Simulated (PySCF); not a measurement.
Constitutional and geometric isomers with formula C3H4O. All species are isolated molecules in the gas phase. One relaxed conformer stands for each flexible species; it need not be the lowest. Strings in code marks are SMILES.

The numbers are results of M06-2X/def2-TZVP (PySCF), not measurements. 

```
species                           S1 oscillator strength  HOMO–LUMO gap (eV)
--------------------------------  ----------------------  ------------------
`C(C#C)O`                                          0.000               10.46
`C#COC`                                       (withheld)          (withheld)
`C=C=CO`                                           0.000                8.50
`C(C)#CO`                                          0.003          (withheld)
`C(=O)=CC`                                         0.000                8.09
`O=C1CC1`                                          0.000          (withheld)
`OC1=CC1` (H–O–C–C torsion 180°)                   0.000                9.28
`OC1C=C1` (H–O–C–C torsion 97°)                    0.002                9.86
```

Task: What belongs in the gaps?

Result: 
- `C#COC`, S1 oscillator strength: 0.000
- `C#COC`, HOMO–LUMO gap (eV): 10.28
- `C(C)#CO`, HOMO–LUMO gap (eV): 9.29
- `O=C1CC1`, HOMO–LUMO gap (eV): 8.51
